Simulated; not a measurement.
Reaction (redistribution): `[OH][Zr]([OH])([OH])[F]` + `[SeH][SiH]1C[SiH2]1` → `[OH][Zr]([OH])([F])[SeH]` + `O[SiH]1C[SiH2]1`

Gas-phase electronic energies from the program, PBE0-D4/def2-TZVP geometries. CCSD(T)/CBS adds triple-zeta CCSD(T) − MP2 to the extrapolated MP2 energy (def2 sets, frozen cores). DFT in def2-TZVPP. def2 core potentials past Kr. For Se, Zr outer-core shells are correlated without core-valence functions, which leaves a few kJ/mol of doubt a bond. Scalar relativity is left out up to krypton. Each species was taken in one conformer, which may not be the lowest. Close contacts that the SMILES don't draw, and that count in the energies: H···Si 1.63 Å in `O[SiH]1C[SiH2]1`.

| level | ΔE (kJ/mol) |
| --- | --- |
| PBE-D4 | 29.8 |
| r2SCAN | 31.4 |
| SCS-MP2/def2-TZVPP | 29.7 |
| CCSD/def2-TZVPP | 25.2 |

(1) What does CCSD(T)/CBS give? (An estimate is asked.)

Largest T1 diagnostic among the species: 0.017.

Results:

(1) The calculation gave: +30.3 kJ/mol. The listed levels differ from it by -0.5, 1.1, -0.6, -5.1 kJ/mol.

In def2-TZVPP, CCSD(T) changes the Hartree–Fock value by −9.2 kJ/mol (the triples alone add −2.0 kJ/mol) and MP2 changes it by −3.2 kJ/mol.

CCSD(T)/CBS has its own doubt, a few kJ/mol and more with outer-core shells, so smaller differences from it don't rank the levels.

Wall-clock times of runs on species here (8 to 10 atoms): PBE-D4/def2-TZVPP single point (4 runs), 2 to 3.4 s each; CCSD(T)/def2-TZVPP single point (4 runs), 89 s to 7.6 min each. They ran on 2 to 4 threads of Arm Neoverse V1 or Arm Neoverse V2. The hosts were shared, so the times are rough. The program was a development build.
